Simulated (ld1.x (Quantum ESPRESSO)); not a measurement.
V: excitation energies, all-electron against PAW

```
Element                 : vanadium
Generator               : ld1.x (Quantum ESPRESSO) 7.5
Type                    : PAW
Functional              : PBEsol
Relativity              : scalar-relativistic
Frozen core             : [Ar]
Valence charge          : 5
Reference configuration : 3d3 4s0 4p0 (charge +2)
Partial waves           : 4s (bound, empty): rcut 2.45, rcutus 2.65 bohr; 4s channel at 1.15 Ry: rcut 2.45, rcutus 2.65 bohr; 4p (bound, empty): rcut 3.25, rcutus 3.45 bohr; 4p channel at 0.4 Ry: rcut 3.25, rcutus 3.45 bohr; 3d (bound): rcut 0.90, rcutus 1.20 bohr; 3d channel at 1.2 Ry: rcut 0.90, rcutus 1.20 bohr
Local potential         : all-electron potential smoothed inside 2.35 bohr (lloc = -2)
Core correction         : Bessel-smoothed model core inside 1.05 bohr
Augmentation charge     : BESSEL, radius 0.85 bohr
```

Energies are relative to the spin-unpolarised reference configuration 3d3 4s0 4p0; without spin polarisation the order of configurations can differ from experiment. Not all tests gave a result: test run stopped at test 4 of 7 (negative rho).

| valence configuration | charge | ΔE all-electron (eV) | error AE − PS (meV) |
| --- | --- | --- | --- |
| 3d3 4s2 4p0 | 0 | -21.953 | -4.9 |
| 3d3 4s1 4p0 | +1 | -14.203 | -3.3 |
| 3d2 4s0 4p0 | +3 | 28.850 | -484 |

Time and hardware: the calculation behind this took 1.3 s of wall time on one thread (processor not recorded).
